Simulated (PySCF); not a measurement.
Isomers of C4H10Se.

All values: wB97X-D/def2-SVPD (PySCF) at PBE0-D3(BJ)/def2-SVP geometries, gas phase, one conformer each. Core orbitals are frozen in the response; Δα² is half the sum of the squared differences of the principal polarisabilities. The calculation is non-relativistic, for selenium too.

Question: Rank by polarisability anisotropy Δα, highest first.
A. `[CH3:1][CH2:2][CH2:3][Se:4][CH3:5]` with C1–C2–C3–Se4 179°, C2–C3–Se4–C5 70°
B. `CC(C)(C)[SeH]`
C. `[CH3:1][CH2:2][C@@H:3]([CH3:4])[SeH:5]` with C1–C2–C3–C4 175°, C2–C3–Se5–H -171°

Answer: A (3.41 Å³), C (2.57 Å³), B (2.18 Å³).

All values together:

```tsv
SMILES	μ (D)	HOMO (eV)	LUMO (eV)	α (Å³)	Δα (Å³)
CCC[Se]C	1.70	-7.84	1.73	11.87	3.41
C[Se]C(C)C	1.69	-7.82	1.78	11.85	3.25
CC[C@@H](C)[SeH]	1.72	-8.25	1.70	11.79	2.57
CC(C)(C)[SeH]	1.75	-8.25	1.62	11.82	2.18
```

Conformers: `[CH3:1][CH2:2][CH2:3][Se:4][CH3:5]` with C1–C2–C3–Se4 179°, C2–C3–Se4–C5 70°; `[CH3:1][Se:2][CH:3]([CH3:4])[CH3:5]` with C1–Se2–C3–C4 -66°; `[CH3:1][CH2:2][C@@H:3]([CH3:4])[SeH:5]` with C1–C2–C3–C4 175°, C2–C3–Se5–H -171°.

Time and hardware: 4 timed runs behind this (TDDFT wB97X-D/def2-SVPD; inputs of 15 atoms) took 35 s to 1.9 min of wall time each, on one thread (processor not recorded).
